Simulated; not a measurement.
Ti(NMeEt)Cl3 (C3H8Cl3NTi). Charge 0, multiplicity 3. Geometry PBE0-D4/def2-SVP; atoms count from 1.

```xyz
16

Ti   -0.349   -2.110    0.138
N     0.448   -0.213   -0.243
C     1.824    0.064    0.012
C    -0.369    0.887   -0.673
C    -1.296    1.341    0.457
H     2.325    0.351   -0.932
H     1.921    0.922    0.704
H     2.333   -0.814    0.430
H     0.259    1.723   -1.025
H    -0.992    0.525   -1.510
H    -1.888    2.201    0.110
H    -1.987    0.534    0.736
H    -0.724    1.643    1.346
Cl   -0.268   -1.844    2.353
Cl    1.150   -3.232   -1.087
Cl   -2.389   -1.977   -0.816
```

At PBE0-D4/def2-TZVP a singlet of charge 0 lies 1.49 eV below the triplet, each at its own geometry.

Problem. Estimate the Mulliken populations from the PBE0/def2-TZVP orbitals of the program.

Solution. 
```json
{"atom": "Ti1", "charge (e)": "0.91", "spin (α − β)": "1.00", "d electrons": "2.39"}
{"atom": "N2", "charge (e)": "-0.12", "spin (α − β)": "0.86", "d electrons": "–"}
{"atom": "C3", "charge (e)": "-0.30", "spin (α − β)": "-0.05", "d electrons": "–"}
{"atom": "C4", "charge (e)": "-0.11", "spin (α − β)": "-0.05", "d electrons": "–"}
{"atom": "C5", "charge (e)": "-0.37", "spin (α − β)": "0.06", "d electrons": "–"}
{"atom": "H6", "charge (e)": "0.17", "spin (α − β)": "0.06", "d electrons": "–"}
{"atom": "H7", "charge (e)": "0.16", "spin (α − β)": "0.05", "d electrons": "–"}
{"atom": "H8", "charge (e)": "0.17", "spin (α − β)": "0.00", "d electrons": "–"}
{"atom": "H9", "charge (e)": "0.12", "spin (α − β)": "0.00", "d electrons": "–"}
{"atom": "H10", "charge (e)": "0.16", "spin (α − β)": "0.04", "d electrons": "–"}
{"atom": "H11", "charge (e)": "0.14", "spin (α − β)": "0.01", "d electrons": "–"}
{"atom": "H12", "charge (e)": "0.17", "spin (α − β)": "0.00", "d electrons": "–"}
{"atom": "H13", "charge (e)": "0.13", "spin (α − β)": "0.00", "d electrons": "–"}
{"atom": "Cl14", "charge (e)": "-0.41", "spin (α − β)": "0.01", "d electrons": "–"}
{"atom": "Cl15", "charge (e)": "-0.41", "spin (α − β)": "0.01", "d electrons": "–"}
{"atom": "Cl16", "charge (e)": "-0.43", "spin (α − β)": "0.01", "d electrons": "–"}
```
Mulliken values and Mayer orders depend strongly on the basis.

Problem. Where does the spin sit?

Solution. Summed by element: Ti 1.00, N 0.86, C -0.04, H 0.16, Cl 0.03, of 2 unpaired in all. Largest on single atoms: Ti1 1.00, N2 0.86, C5 0.06.

Problem. And the Mayer bond orders between bonded heavy atoms (over 0.3)?

Solution. Ti1–N2 0.56 (2.09 Å); Ti1–Cl14 1.00 (2.23 Å); Ti1–Cl15 1.02 (2.24 Å); Ti1–Cl16 0.99 (2.26 Å); N2–C3 0.97 (1.43 Å); N2–C4 0.93 (1.44 Å); C4–C5 0.99 (1.53 Å).
